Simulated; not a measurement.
Results of a calculation; reference values are marked as such.
Species: Pt3.75+. Configuration: [Xe] 4f14 5d(up 3.25, down 3) (fractional occupations, a model configuration).

Code: a radial shooting solver on a logarithmic mesh with Libxc functionals. Model: scalar-relativistic Kohn-Sham, r2SCAN, spin-polarised, spherical densities, finite nucleus; meta-GGA in the generalised Kohn-Sham scheme; Fermi nuclear charge, rms radius 5.427 fm.

Energy parts (eV):
part                       energy
total                  -500914.86
kinetic                 558427.00
electron-nucleus      -1241094.36
Hartree                 191363.44
exchange-correlation     -9610.94

Orbitals (lengths in bohr, moments of r in powers of bohr; r(90%) holds 90 % of the orbital's charge):
orbital	occ.	eigenvalue (eV)	r(90%)
1s down	1	-78544.49	0.0313
1s up	1	-78544.49	0.0313
2s up	1	-13865.76	0.112
2s down	1	-13865.73	0.112
2p up	3	-12022.35	0.106
2p down	3	-12022.33	0.106
3s up	1	-3304.212	0.274
3s down	1	-3304.208	0.274
3p up	3	-2764.935	0.281
3p down	3	-2764.929	0.281
3d up	5	-2178.529	0.264
3d down	5	-2178.511	0.264
4s up	1	-753.6631	0.595
4s down	1	-753.6383	0.595
4p up	3	-576.0325	0.640
4p down	3	-576.0109	0.640
4d up	5	-359.0443	0.698
4d down	5	-359.0183	0.698
5s up	1	-150.8682	1.36
5s down	1	-150.6964	1.36
4f up	7	-118.3687	0.831
4f down	7	-118.3296	0.830
5p up	3	-103.8768	1.57
5p down	3	-103.6617	1.57
5d up	3.25	-49.3988	2.15
5d down	3	-49.1512	2.15

The highest occupied level is 5d down at -49.151 eV. The spin density at the nucleus is -1.747 e/bohr^3 (1s -0.003, 2s -0.297, 3s 0.075, 4s 0.466, 5s -1.987). Summed over all electrons, <r^2> = 34.27 bohr^2, which gives a Langevin (diamagnetic) susceptibility term of -27.1 x 10^-6 cm^3/mol.

Time and hardware: the run behind this took 0.25 s of wall time on one thread (processor not recorded).
